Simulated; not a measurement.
All-electron atom: K2+ in [He] 2s2 2p5.75 3s2 3p5 4p0.25 (fractional occupations, a model configuration). Calculated with a radial shooting solver on a logarithmic mesh with Libxc functionals: scalar-relativistic Kohn-Sham, SCAN, spin-polarised, spherical densities, finite nucleus; open shells are filled with parallel spins first; meta-GGA in the generalised Kohn-Sham scheme; Fermi nuclear charge, rms radius 3.4349 fm.

Normalised radial functions P(r) = r R(r), r in bohr:

r           4p up
0.008942   0.0019
0.01164    0.0031
0.01528    0.0051
0.02006    0.0084
0.02612    0.0134
0.03429    0.0213
0.045      0.0331
0.0586     0.0493
0.07692    0.0715
0.101      0.0985
0.1315     0.1257
0.1726     0.1471
0.2265     0.1490
0.2949     0.1182
0.3871     0.0430
0.5081    -0.0701
0.6617    -0.1872
0.8685    -0.2618
1.14      -0.2308
1.496     -0.0697
1.948      0.1645
2.557      0.4135
3.357      0.5620
4.371      0.5253
5.737      0.3344
7.531      0.1337
9.806      0.0320
12.87      0.0037

4p up: eigenvalue -11.151 eV, 2 radial nodes at r = 0.433, 1.63 bohr, <r> = 4.04 bohr, 90 % of the charge inside 5.84 bohr.

Timing: the calculation behind this took 0.14 s of wall time on one thread (processor not recorded).
